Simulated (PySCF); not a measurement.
Intended: CH3AlBrF (SMILES [CH3][Al]([F])[Br]), singlet, at a GFN2-xTB geometry (such geometries of metal compounds can be far from the true shape), HF/6-31G, IEF-PCM(water) in PySCF.

PySCF was given this input:
```python
from pyscf import gto, scf, solvent

mol = gto.M(
    atom='''
Al    0.34736365    0.47385183   -0.73721874
F     1.98756591    0.49596814   -0.91870092
Br   -0.40355790   -0.68029317    1.04978400
C    -0.83961951    1.40214747   -2.01233607
H    -1.44988680    2.16601824   -1.52464682
H    -1.53802853    0.71642968   -2.49790942
H    -0.25366174    1.89114137   -2.79371542
''',
    basis='6-31g',
    verbose=4,
)

mf = scf.RHF(mol)
mf.PCM()
mf.kernel()
```

Output, abridged:

```
PySCF version 2.14.0

[INPUT] verbose = 4
[INPUT] num. atoms = 7
[INPUT] num. electrons = 66
[INPUT] charge = 0
[INPUT] spin (= nelec alpha-beta = 2S) = 0
[INPUT] symmetry False subgroup None
[INPUT] Mole.unit = angstrom
[INPUT] Symbol           X                Y                Z      unit          X                Y                Z       unit  Magmom
[INPUT]  1 Al     0.347363650000   0.473851830000  -0.737218740000 AA    0.656422164129   0.895450182324  -1.393141512497 Bohr   0.0
[INPUT]  2 F      1.987565910000   0.495968140000  -0.918700920000 AA    3.755955224422   0.937243951110  -1.736093129186 Bohr   0.0
[INPUT]  3 Br    -0.403557900000  -0.680293170000   1.049784000000 AA   -0.762613906405  -1.285567775712   1.983804249950 Bohr   0.0
[INPUT]  4 C     -0.839619510000   1.402147470000  -2.012336070000 AA   -1.586650922742   2.649674704552  -3.802764042884 Bohr   0.0
[INPUT]  5 H     -1.449886800000   2.166018240000  -1.524646820000 AA   -2.739888963622   4.093181254412  -2.881164926489 Bohr   0.0
[INPUT]  6 H     -1.538028530000   0.716429680000  -2.497909420000 AA   -2.906452693467   1.353855882710  -4.720364687771 Bohr   0.0
[INPUT]  7 H     -0.253661740000   1.891141370000  -2.793715420000 AA   -0.479351216881   3.573739252135  -5.279357013774 Bohr   0.0

nuclear repulsion = 289.15985335545
number of shells = 34
number of NR pGTOs = 192
number of NR cGTOs = 64
basis = 6-31g
ecp = {}

******** <class 'pyscf.scf.hf.RHF'> ********
method = RHF
initial guess = minao
damping factor = 0
level_shift factor = 0
DIIS = <class 'pyscf.scf.diis.CDIIS'>
diis_start_cycle = 1
diis_space = 8
diis_damp = 0
SCF conv_tol = 1e-09
SCF conv_tol_grad = None
SCF max_cycles = 50
direct_scf = True
direct_scf_tol = 1e-13
Set gradient conv threshold to 3.16228e-05
Initial guess from minao.
init E= -2952.06132191381
  HOMO = -0.345580495349917  LUMO = -0.000224140369628145  gap/eV = 9.39763
cycle= 1 E= -2953.02494145427  delta_E= -0.964  |g|= 0.551  |ddm|= 2.14
  HOMO = -0.404900462485748  LUMO = 0.0477204100359918  gap/eV = 12.31644
cycle= 2 E= -2953.07644512245  delta_E= -0.0515  |g|= 0.347  |ddm|= 0.816
  HOMO = -0.421805976555379  LUMO = 0.0543302477439456  gap/eV = 12.95633
cycle= 3 E= -2953.09486594224  delta_E= -0.0184  |g|= 0.0313  |ddm|= 0.228
  HOMO = -0.426919369723931  LUMO = 0.0601224711866282  gap/eV = 13.25308
cycle= 4 E= -2953.09538355017  delta_E= -0.000518  |g|= 0.0111  |ddm|= 0.0685
  HOMO = -0.424997228666492  LUMO = 0.0595274111132573  gap/eV = 13.18459
cycle= 5 E= -2953.09541919404  delta_E= -3.56e-05  |g|= 0.00271  |ddm|= 0.0173
  HOMO = -0.425053135015641  LUMO = 0.0592004663167645  gap/eV = 13.17721
cycle= 6 E= -2953.09542323634  delta_E= -4.04e-06  |g|= 0.000725  |ddm|= 0.00608
  HOMO = -0.425296181950907  LUMO = 0.0591766393149724  gap/eV = 13.18318
cycle= 7 E= -2953.09542373634  delta_E= -5e-07  |g|= 0.000195  |ddm|= 0.00228
  HOMO = -0.425271405800669  LUMO = 0.0591832276253674  gap/eV = 13.18268
cycle= 8 E= -2953.09542376795  delta_E= -3.16e-08  |g|= 4.15e-05  |ddm|= 0.00058
  HOMO = -0.425280817562072  LUMO = 0.0591802640617916  gap/eV = 13.18286
cycle= 9 E= -2953.09542376879  delta_E= -8.41e-10  |g|= 1.29e-05  |ddm|= 8.68e-05
  HOMO = -0.425281899466882  LUMO = 0.0591806420303147  gap/eV = 13.18290
Extra cycle  E= -2953.09542376885  delta_E= -6.37e-11  |g|= 5.66e-06  |ddm|= 1.89e-05
converged SCF energy = -2953.09542376885
```

**Question.** Why isn't this the intended calculation, and what should change?

**Answer.** mf.PCM() returns a new object, which wasn't kept. The run ends without an error, but with the wrong result: -2953.09542 Eh against -2953.11493 Eh for the correct input (12.24 kcal/mol). Mend: mf = mf.PCM().
```diff
 mf = scf.RHF(mol)
-mf.PCM()
+mf = mf.PCM()
+mf.with_solvent.method = 'IEF-PCM'
+mf.with_solvent.eps = 78.3553
 mf.kernel()
```
